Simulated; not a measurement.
The gradient vanishes at this geometry of LaH3 (point group D3h).

```xyz
4

La    -0.0001     0.0000     0.0000
H     -1.0677     0.0000     1.8493
H     -1.0677     0.0000    -1.8493
H      2.1353     0.0000     0.0000
```
Charge 0, spin multiplicity 1.

**Question.** Is this stationary point a minimum or a saddle point for PBE-D3(BJ)/def2-TZVP with def2 ECPs, restricted? Give the evidence from the Hessian.

**Answer.** First-order saddle, 313i cm⁻¹. Harmonic wavenumbers (cm⁻¹): 313i, 597, 597, 1319, 1319, 1371. The lowest imaginary mode moves mainly H2, H3, H4. Stepping along it and relaxing lowers the energy by 0.124 eV: the bonds are kept, in a shape that is pyramidal, angles summing to 326° (that point against this one: sorted bond angles differing by up to 11°), and the point group is then C3v (minimum). The finite-difference Hessian keeps the D3 coordination weights fixed. Spin–orbit coupling is left out, which matters for heavy atoms.
